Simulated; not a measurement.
All-electron atom: Fm in [Rn] 5f12 7s2 (the NIST ground configuration). Calculated with a radial shooting solver on a logarithmic mesh with Libxc functionals: scalar-relativistic Kohn-Sham, AM05, spin-polarised, spherical densities, point nucleus; open shells are filled with parallel spins first (spin-orbit coupling, left out, can overturn this in heavy ions).

Local quantities along the radius. ELF = 1/(1 + alpha^2) is the electron localisation function; alpha = (tau - tau_W)/tau_unif compares the Pauli kinetic energy density with that of the uniform gas (summed over spins); s = |grad rho|/(2 (3 pi^2)^(1/3) rho^(4/3)) is the reduced gradient. tau is taken from the large components.

r (bohr)     ELF    alpha       s
0.000689   1.000  0.01571   1.167
0.0009565  1.000  0.01875  0.9840
0.001317   0.999  0.02316  0.8545
0.001814   0.999  0.03008  0.7652
0.002498   0.998  0.04175  0.7103
0.003468   0.996  0.06398  0.6864
0.004776   0.988   0.1087  0.6931
0.006577   0.957   0.2111  0.7259
0.009057   0.823   0.4641  0.7628
0.01257    0.490    1.020  0.7155
0.01731    0.335    1.409  0.4810
0.02384    0.521   0.9594  0.2897
0.03284    0.736   0.5985  0.3317
0.04558    0.652   0.7298  0.4598
0.06277    0.360    1.332  0.3862
0.08645    0.534   0.9348  0.1979
0.119      0.691   0.6694  0.3485
0.1653     0.348    1.370  0.3840
0.2276     0.563   0.8803  0.1627
0.3134     0.681   0.6852  0.4081
0.4316     0.303    1.517  0.4752
0.5992     0.595   0.8244  0.2649
0.8251     0.544   0.9161  0.4497
1.136      0.454    1.097  0.5037
1.565      0.505   0.9909  0.6831
2.172      0.281    1.601   1.079
2.992      0.149    2.388   1.152
4.12       0.538   0.9259   1.286
5.673      0.905   0.3248   2.435
7.876      0.931   0.2718   6.073
10.85      0.733   0.6033   20.24

On this mesh the ELF has minima near r = 0.017, 0.063, 0.17, 0.43, 1.1, 3.0 bohr, which separate the shells, and maxima near 0.039 (0.74), 0.12 (0.69), 0.27 (0.70), 0.70 (0.63), 1.6 (0.50), 6.7 (0.94).

Cost: the run behind this needed 0.56 s (wall time) on one thread of Arm Neoverse N1. The host was shared with other jobs, which can slow a run.
